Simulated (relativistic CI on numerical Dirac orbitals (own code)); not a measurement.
Method of calculation: Dirac-Coulomb-Breit CI, separate exchange-only KLI orbitals for each configuration, QED by a radiative potential, unscaled Slater integrals (own radial code, finite nucleus).

The strongest absorption lines from the ground level of an ion, among the configurations computed and to levels below about 4910 eV (vacuum wavelength in nm, gf): 0.35773 (0.039), 0.37065 (0.07), 0.49710 (0.078), 0.54466 (0.24), 1.9958 (1.4), 7.5213 (0.17).

Question: Which ion is it?
A. Ds LXXXII
B. Rn LVIII
C. Cf LXVIII
D. Cf LXX

Answer: D. Cf LXX has 29 electrons and the ground level 3d¹⁰4s ²S1/2; the strongest line goes to 3d¹⁰4p ²P°3/2. The pattern of lines fixes the number of electrons, and along that sequence the line energies rise steadily with the charge (about as its square where n changes within one kind of shell, about linearly where n is kept but much faster in heavy ions where fine structure, which grows about as Z⁴, sets the gap, and irregularly where shells cross), which fixes Z. Configurations outside the model, such as inner-shell arrays, can give stronger lines. At this charge energies of transitions that change n are usually good to better than 1 %, and those within a shell (Δn = 0) to a few per cent.

LS names give the leading component of a level, which can be under half, so a name can repeat, a term be missing and a line seem to break the LS rules.

Run time: the calculation behind this took 1.2 s on one thread (processor not recorded).
